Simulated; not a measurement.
Results at the PBE0-D4/def2-TZVP geometry: LUMO energy (B3LYP/def2-TZVPP) -1.55 eV; size of the dipole moment (B3LYP/def2-TZVPP) 3.23 D; HOMO energy (PBE/def2-TZVPP) -4.78 eV.

Each molecule was computed in one conformer, which needn't be the lowest.

(1) Which molecule gave them?
A. `[NH2][In]([Cl])[Br]`
B. `[SH][InH2]`
C. `[OH][InH2]`
D. `C[N](C)[In]([F])[N](C)C`

Results:

(1) D. The others give `[SH][InH2]`: -1.96, 1.53, -6.28; `[NH2][In]([Cl])[Br]`: -2.43, 2.76, -6.66; `[OH][InH2]`: -1.78, 1.82, -6.73.

B3LYP here is the variant with VWN-RPA as its local correlation; programs differ in this.

Wall-clock times of runs on species here: PBE0-D4/def2-TZVP vibrational analysis (3 runs), 24 to 94 s each. They ran on 2 to 4 threads of AMD EPYC 7R13 or Arm Neoverse V2 (where recorded). Some shared hosts; development build.
